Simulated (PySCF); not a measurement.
Run record for `C=Nc1ccc(C#N)cc1`: mPW1PW91/def2-SVP, grid level 1, full TDDFT, 1 singlet.

Method: TDDFT mPW1PW91/def2-SVP, vertical, gas phase, core orbitals frozen in the response (PySCF 2.14.0, density-fitted response routines). Geometry: GFN2-xTB. A driver script takes a list of jobs; this job's settings line and coordinates (Å) are shown.

Command:
```bash
OMP_NUM_THREADS=1 python probes_run.py task.json out
```

Input:
```
{"job": {"kind": "uv", "xc": "mPW1PW91", "basis": "def2-SVP", "nstates": 1, "ntriplets": 0, "tda": false, "grid": 1}, "charge": 0, "multiplicity": 1}
C     -3.159914     0.032745    -0.136480
N     -2.148244     0.288053    -0.830066
C     -0.844305     0.161860    -0.406700
C     -0.354229    -1.039132     0.116080
C      0.979942    -1.165394     0.436197
C      1.846677    -0.086579     0.252876
C      3.210306    -0.211764     0.596333
N      4.316838    -0.315467     0.879955
C      1.362345     1.114561    -0.273235
C      0.033783     1.231100    -0.611909
H     -3.134398    -0.250057     0.919828
H     -4.132163     0.118843    -0.601066
H     -1.029441    -1.872665     0.245330
H      1.360489    -2.093111     0.837898
H      2.038867     1.943869    -0.417795
H     -0.354152     2.152080    -1.018658
```

Question: Predict the output.

Answer: 
```
final grid: 66512 points
cycle   1  E = -417.4543780026  dE =  1.817e+00  |g| = 4.757e-01  |ddm| = 5.231e+00
cycle   2  E = -417.3213450544  dE =  1.330e-01  |g| = 9.190e-01  |ddm| = 1.296e+00
cycle   3  E = -417.5089903510  dE = -1.876e-01  |g| = 1.388e-01  |ddm| = 7.931e-01
cycle   4  E = -417.5132187217  dE = -4.228e-03  |g| = 5.506e-02  |ddm| = 2.058e-01
cycle   5  E = -417.5139309249  dE = -7.122e-04  |g| = 1.762e-02  |ddm| = 7.125e-02
cycle   6  E = -417.5140043731  dE = -7.345e-05  |g| = 4.203e-03  |ddm| = 2.166e-02
cycle   7  E = -417.5140085238  dE = -4.151e-06  |g| = 1.162e-03  |ddm| = 6.004e-03
cycle   8  E = -417.5140087911  dE = -2.673e-07  |g| = 4.942e-04  |ddm| = 1.663e-03
cycle   9  E = -417.5140088541  dE = -6.297e-08  |g| = 1.521e-04  |ddm| = 7.220e-04
cycle  10  E = -417.5140088597  dE = -5.649e-09  |g| = 4.467e-05  |ddm| = 1.843e-04
cycle  11  E = -417.5140088600  dE = -3.005e-10  |g| = 3.029e-05  |ddm| = 6.799e-05
converged SCF energy = -417.5140088600

Static polarisability (au): isotropic 97.991, principal 46.508 83.083 164.380

Singlet excitations
state   eV       nm        f      main configurations
  1   4.1084    301.8   0.13772   H->L 0.76, H->L+2 0.12, H-2->L 0.08
```

H and L stand for HOMO and LUMO; the number after each pair is its weight.

Question: Give S1 in cm⁻¹ and kJ/mol.

Answer: 4.1084 eV × 8065.54 = 33136 cm⁻¹; × 96.485 = 396.4 kJ/mol.

Question: How does the lowest singlet excitation compare with the HOMO–LUMO gap?

Answer: HOMO -6.99 eV and LUMO -1.81 eV give a gap of 5.18 eV; S1 at 4.11 eV lies 1.07 eV below it.

In short: SCF converged in 11 cycles with 170 basis and 920 fitting functions; HOMO -6.99 eV, LUMO -1.81 eV; lowest singlet 4.11 eV; mean polarisability 98.0 au.

The run took 14 s of wall time on Arm Neoverse V2, one thread, no GPU (shared host), and the process peaked at 0.86 GiB of memory.

Shape of the structure used: `[CH2:1]=[N:2][c:3]1[cH:4][cH:5][c:6]([C:7]#[N:8])[cH:9][cH:10]1`: C1–N2–C3–C4 55°.

One conformer stands for the species.
